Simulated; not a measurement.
The tantalum ion Ta4+, 69 electrons, occupied as [Kr] 4d10 4f14 5s1 5p6 5d2 (not the ground configuration).

All-electron calculation, scalar-relativistic Kohn-Sham, BLYP, spin-polarised, spherical densities, finite nucleus; open shells are filled with parallel spins first (spin-orbit coupling, left out, can overturn this in heavy ions); Fermi nuclear charge, rms radius 5.3507 fm. Program: a radial shooting solver on a logarithmic mesh with Libxc functionals.

Energy parts (Ry):
| part | energy |
|---|---|
| total | -31195.0583 |
| kinetic | 34264.0396 |
| electron-nucleus | -76796.4915 |
| Hartree | 11966.5591 |
| exchange-correlation | -629.1654 |

Orbitals (lengths in bohr, moments of r in powers of bohr; <r^-3> diverges for s and p1/2; r(90%) holds 90 % of the orbital's charge):
| orbital | occ. | eigenvalue (Ry) | <r> | <r^4> | r(90%) | <r^-3> |
|---|---|---|---|---|---|---|
| 1s up | 1 | -4953.922 | 0.01867 | 6.206e-07 | 0.0340 | - |
| 1s down | 1 | -4953.912 | 0.01867 | 6.206e-07 | 0.0340 | - |
| 2s up | 1 | -854.0623 | 0.07896 | 0.00009384 | 0.122 | - |
| 2s down | 1 | -854.0469 | 0.07896 | 0.00009384 | 0.122 | - |
| 2p up | 3 | -749.0848 | 0.07056 | 0.00007323 | 0.115 | 18750 |
| 2p down | 3 | -749.0711 | 0.07056 | 0.00007323 | 0.115 | 18750 |
| 3s up | 1 | -198.2711 | 0.2048 | 0.003464 | 0.300 | - |
| 3s down | 1 | -198.2624 | 0.2048 | 0.003464 | 0.300 | - |
| 3p up | 3 | -167.0357 | 0.2049 | 0.003713 | 0.306 | 4159 |
| 3p down | 3 | -167.0264 | 0.2049 | 0.003712 | 0.306 | 4159 |
| 3d up | 5 | -130.5342 | 0.1856 | 0.002874 | 0.288 | 537.7 |
| 3d down | 5 | -130.5221 | 0.1856 | 0.002874 | 0.288 | 537.6 |
| 4s up | 1 | -43.14677 | 0.4589 | 0.08210 | 0.659 | - |
| 4s down | 1 | -43.12700 | 0.4588 | 0.08202 | 0.659 | - |
| 4p up | 3 | -32.89909 | 0.4878 | 0.1095 | 0.709 | 959.7 |
| 4p down | 3 | -32.87831 | 0.4877 | 0.1092 | 0.709 | 959.8 |
| 4d up | 5 | -19.76896 | 0.5232 | 0.1632 | 0.785 | 105.6 |
| 4d down | 5 | -19.74214 | 0.5227 | 0.1621 | 0.784 | 105.8 |
| 4f up | 7 | -5.24530 | 0.6323 | 0.5967 | 1.05 | 17.39 |
| 4f down | 7 | -5.19499 | 0.6271 | 0.5705 | 1.04 | 17.57 |
| 5s up | 1 | -8.74452 | 1.085 | 2.530 | 1.55 | - |
| 5s down | 0 | -8.59039 | 1.082 | 2.514 | 1.55 | - |
| 5p up | 3 | -6.19506 | 1.250 | 4.632 | 1.81 | 142.9 |
| 5p down | 3 | -6.02786 | 1.249 | 4.670 | 1.81 | 143.9 |
| 5d up | 2 | -3.22182 | 1.689 | 16.92 | 2.52 | 9.437 |
| 5d down | 0 | -3.06994 | 1.718 | 18.51 | 2.58 | 9.126 |
| 6s up | 0 | -2.81298 | 2.474 | 64.69 | 3.49 | - |
| 6s down | 0 | -2.74085 | 2.517 | 69.09 | 3.55 | - |
| 6p up | 0 | -2.17841 | 2.901 | 123.3 | 4.10 | 28.15 |

The highest occupied level is 5d up at -43.835 eV. The configuration is held as typed, so some empty levels lie below it. The density falls to 0.001 e/bohr^3 at r = 3.18 bohr.

Timing: the run behind this took 0.29 s (wall time) on one thread (processor not recorded).
